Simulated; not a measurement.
Reactions of CH3B2FO (`BB1OC1F`).

Isolated molecules relaxed with PBE0-D4/def2-TZVP; ΔE leaves out vibrations. CCSD(T)/CBS adds triple-zeta CCSD(T) − MP2 to the extrapolated MP2 energy (def2 sets, frozen cores). This one scheme is used for every species. Functionals use def2-TZVPP. def2 core potentials past Kr. For Se, Sn outer-core shells are correlated without core-valence functions, which leaves a few kJ/mol of doubt a bond. Scalar relativity is left out up to krypton. Each species was taken in one conformer, which may not be the lowest.

```tsv
reaction	PBE0-D4 (eV)	B2PLYP (eV)	ωB97X-V (eV)	CCSD(T)/CBS(def2) (eV)
`BB1OC1F` + `C[NH][ZnH]` → `B[N](C)[ZnH]` + `FC1BO1`	-1.64	-1.71	-1.65	-1.72
`BB1OC1F` + `BN=C` → `BC=NB` + `FC1BO1`	0.00	-0.07	-0.02	-0.08
`BB1OC1F` + `F[Si@H]1C[C@@H]1Cl` → `FC1OB1Cl` + `B[C@@H]1C[Si@@H]1F`	-2.02	-2.03	-1.95	-2.03
`BB1OC1F` + `[OH][AlH][OH]` → `B[O][AlH][OH]` + `FC1BO1`	-1.40	-1.53	-1.47	-1.49
`BB1OC1F` + `CN[SiH2]N` → `BN[SiH2]NC` + `FC1BO1`	-1.40	-1.49	-1.45	-1.49
`BB1OC1F` + `CC[SeH]` → `B[Se]CC` + `FC1BO1`	-0.99	-1.03	-0.98	-1.08
`BB1OC1F` + `BO[SiH3]` → `FC1BO1` + `BO[SiH2]B`	0.27	0.28	0.25	0.24
`BB1OC1F` + `C1[SiH2]S1` → `BC1[SiH2]S1` + `FC1BO1`	-0.39	-0.41	-0.39	-0.45
`BB1OC1F` + `C[O][SnH]([Cl])[Cl]` → `[BH2][SnH]([Cl])[O]C` + `FC1OB1Cl`	0.28	0.25	0.29	0.27
`BB1OC1F` + `[SiH3][Zn][Cl]` → `[BH2][Zn][SiH3]` + `FC1OB1Cl`	1.12	1.12	1.13	1.15
```

Largest T1 diagnostic: 0.017, for `BC=NB`.

Wall-clock times of runs on species here (6 to 14 atoms): PBE0-D4/def2-TZVPP single point (23 runs), 0.45 to 7 s each; wB97X-V/def2-TZVPP single point (23 runs), 1.1 to 17 s each; CCSD(T)/def2-TZVPP single point (19 runs), 2.7 s to 11 min each; PBE0-D4/def2-TZVP vibrational analysis (17 runs), 11 s to 3.1 min each. They ran on 2 to 4 threads of various AMD EPYC, Arm Neoverse and Intel Xeon processors (where recorded). Some hosts were shared, and the program was a development build.
